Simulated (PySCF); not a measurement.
A series of related molecules.

All values: CAM-B3LYP/def2-SVPD (PySCF) at PBE0-D3(BJ)/def2-SVP geometries, gas phase, one conformer each. Core orbitals are frozen in the response; Δα² is half the sum of the squared differences of the principal polarisabilities. Atoms past krypton carry effective core potentials. The calculation is non-relativistic apart from the core potentials, for bromine too.

Problem. Rank by mean static polarisability, lowest first.
A. W(NEt)F4, `CC[N]=[W]([F])([F])([F])[F]`
B. W(NEt)Cl4, `CC[N]=[W]([Cl])([Cl])([Cl])[Cl]`
C. W(NEt)Br4, `CC[N]=[W]([Br])([Br])([Br])[Br]`
D. W(NEt)Me4, `CC[N]=[W]([CH3])([CH3])([CH3])[CH3]`

Solution. A (11.16 Å³), D (20.22 Å³), B (20.60 Å³), C (26.03 Å³).

Problem. Rank by dipole moment, lowest first.
A. W(NEt)Br4 (`CC[N]=[W]([Br])([Br])([Br])[Br]`)
B. W(NEt)F4 (`CC[N]=[W]([F])([F])([F])[F]`)
C. W(NEt)Me4 (`CC[N]=[W]([CH3])([CH3])([CH3])[CH3]`)

Solution. C (1.89 D), B (4.08 D), A (4.41 D).

All values together:

| SMILES | change | formula | μ (D) | HOMO (eV) | LUMO (eV) | α (Å³) | Δα (Å³) | electrons | α per electron (Å³) | ΔSCF removal energy (eV) |
| --- | --- | --- | --- | --- | --- | --- | --- | --- | --- | --- |
| CC[N]=[W]([Cl])([Cl])([Cl])[Cl] | parent | C2H5Cl4NW | 4.55 | -9.73 | -3.39 | 20.60 | 1.81 | 166 | 0.124 | – |
| CC[N]=[W]([F])([F])([F])[F] | ligand (all four): Cl to F | C2H5F4NW | 4.08 | -10.57 | -2.09 | 11.16 | 4.28 | 134 | 0.083 | 11.28 |
| CC[N]=[W]([Br])([Br])([Br])[Br] | ligand (all four): Cl to Br | C2H5Br4NW | 4.41 | -8.83 | -3.53 | 26.03 | 4.46 | 238 | 0.109 | 9.54 |
| CC[N]=[W]([CH3])([CH3])([CH3])[CH3] | ligand (all four): Cl to Me | C6H17NW | 1.89 | -7.96 | -1.07 | 20.22 | 2.47 | 134 | 0.151 | – |

A dash marks a removal energy that wasn't run or isn't settled.

Problem. Give the shifts from the parent, `CC[N]=[W]([Cl])([Cl])([Cl])[Cl]`.

Solution. 
| SMILES | change in μ (D) | change in HOMO (eV) | change in LUMO (eV) | change in mean α (Å³) |
| --- | --- | --- | --- | --- |
| CC[N]=[W]([F])([F])([F])[F] | -0.47 | -0.84 | +1.30 | -9.44 |
| CC[N]=[W]([Br])([Br])([Br])[Br] | -0.14 | +0.90 | -0.14 | +5.43 |
| CC[N]=[W]([CH3])([CH3])([CH3])[CH3] | -2.66 | +1.77 | +2.32 | -0.38 |

Timing: 4 timed runs behind this (TDDFT CAM-B3LYP/def2-SVPD; inputs of 13 to 25 atoms) needed 50 s to 20 min of wall time each, on one thread of various AMD EPYC and Arm Neoverse processors. The hosts were shared with other jobs, which can slow a run.
